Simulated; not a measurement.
The numbers below are computed, except where a source is named.
Task: Successive ionisation energies (eV) of one element, from differences of total energies of ions in their ground configurations, starting at charge 66: 5041.6, 5283.7, 5368.4, 8488.5, 8671.6, 8856.2, 9042.2, 9229.7, 9418.5, 9879.7, 10078.9, 10279.5, 10481.5, 11020.7, 11193.1, 11365.7, 11538.6, 13106.4, 13303.7, 13726.8, 13899.9, 28364. Level of theory: Dirac Kohn-Sham, relativistic LDA (MacDonald-Vosko exchange, VWN5 correlation), spin-unpolarised, spherical densities, finite nucleus; open shells fill j = l - 1/2 first; Fermi nuclear charge, rms radius 5.82 fm (estimated from 0.836 A^(1/3) + 0.57 fm) (a radial shooting solver on a logarithmic mesh with Libxc functionals). Which element is it?

Result: Berkelium (Z = 97). The first species listed is Bk66+ in [Ar] 3d10 4s2 4p1, the last Bk87+ in [Ne].

Timing: 23 timed runs behind this took 0.03 to 0.07 s of wall time each (median 0.05 s), on one thread (processor not recorded).
